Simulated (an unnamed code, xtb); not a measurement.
One start, two levels: BH3(SMe2), ligands placed rigidly round B1: trigonal monopyramidal.

```xyz
13

B     -1.0085     1.3233     0.1911
H     -0.6421     2.1000     1.0087
H     -1.0713     2.1984    -0.6122
H     -1.9512     1.0644     0.8595
C      1.0131    -0.1696    -1.3114
S      0.6662     0.3030     0.4097
C      0.0308    -1.2973     1.0024
H      0.1059    -0.5506    -1.7718
H      1.8055    -0.9120    -1.3318
H      1.3340     0.7302    -1.8274
H     -0.7974    -1.6125     0.3749
H     -0.3172    -1.1465     2.0194
H      0.8323    -2.0308     0.9888
```
Charge 0, spin multiplicity 1.

With GFN2-xTB in xtb the first stationary point (minimum) lies 30.0 kcal/mol below the start; the intended bonds are there, in a shape that is four-coordinate with largest angles of 114° and 114°; point group Cs.

Problem. What does B3LYP (VWN5)/def2-TZVP, restricted in the unnamed code give from the same start?

Solution. The same connectivity: the first stationary point (minimum) lies 29.1 kcal/mol below the start; the intended bonds are there, in a shape that is four-coordinate with largest angles of 115° and 115°; point group Cs.
Bond lengths (Å): B1–H2 1.206, B1–H3 1.206, B1–H4 1.207, B1–S6 1.961, C5–S6 1.808, C5–H8 1.089, C5–H9 1.089, C5–H10 1.088, S6–C7 1.808, C7–H11 1.089, C7–H12 1.088, C7–H13 1.089; angles (°): H2–B1–H3 113.8, H2–B1–H4 115.1, H2–B1–S6 102.7, H3–B1–H4 115.1, H3–B1–S6 102.7, H4–B1–S6 105.2, S6–C5–H8 109.7, S6–C5–H9 110.0, S6–C5–H10 106.7, H8–C5–H9 111.2, H8–C5–H10 109.5, H9–C5–H10 109.7, B1–S6–C5 103.9, B1–S6–C7 103.9 (the first ones only).  Bonds are judged by distance (1.2 times the sum of covalent radii, 1.32 for bridging hydrogen, 1.5 where pieces are held stiffly; atoms across a flat four-ring of two O, N, S or halogen bridges, and doubly bridged s-block atoms, are not joined).
